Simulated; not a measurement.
**Loss of H2: C2H10AlN → C2H8AlN + H2**

Species: C2H10AlN `C[NH+](C)[AlH3-]`, singlet; C2H8AlN `C[N](C)[AlH2]`, singlet; H2 (hydrogen), singlet. 

Shapes, held fixed at every level: PBE0-D4/def2-TZVP. Programs: an electronic-structure code. The zero-point and thermal change to 298 K, harmonic and unscaled (PBE0-D4/def2-TZVP), is -20.3 kJ/mol.

| level | kind | ΔH(298 K) (kJ/mol) | less CCSD(T)/CBS estimate | core time (sum over the molecules) |
| --- | --- | --- | --- | --- |
| HF/def2-SVP | Hartree–Fock | +60.4 | +16.3 | – |
| SPW92/def2-TZVPP | LDA | +61.2 | +17.1 | 16 s |
| PBE-D4/def2-TZVPP | GGA | +39.2 | -4.9 | 25 s |
| B3LYP-D4/def2-TZVPP | global hybrid | +37.6 | -6.5 | 46 s |
| BHLYP-D4/def2-TZVPP | global hybrid | +50.3 | +6.2 | 31 s |
| MP2/def2-SVP | perturbation theory | +51.0 | +6.9 | – |
| CCSD(T)/CBS estimate | coupled cluster or CI | +44.1 | 0.0 | 16 min |

The highest level, CCSD(T)/CBS estimate, gives ΔH(298 K) = +44.1 kJ/mol; the levels span +37.6 to +61.2. The column of differences is taken from that level and isn't an error. No measured value is set beside it here. The CBS estimate extrapolates MP2 from def2-TZVPP and def2-QZVPP and adds CCSD(T) − MP2 in the triple-zeta set, cores frozen; for H2 it overshoots the exact energy by about 1 mEh. Core time is wall time times threads, on shared x86 and Arm servers, and rough.

Timing: 18 of the runs behind this (inputs of 2 to 14 atoms) took 0.05 s to 5.2 min of wall time each (median 2.7 s), on 2 to 4 threads of Arm Neoverse V2 (where recorded). Of these: PBE-D4/def2-TZVPP single point (3 runs), 0.1 to 5.5 s each; PBE0-D4/def2-TZVP vibrational analysis (3 runs), 0.15 s to 5.2 min each. This isn't a like-for-like benchmark. Some hosts were shared, so the times are rough. The program was a development build.
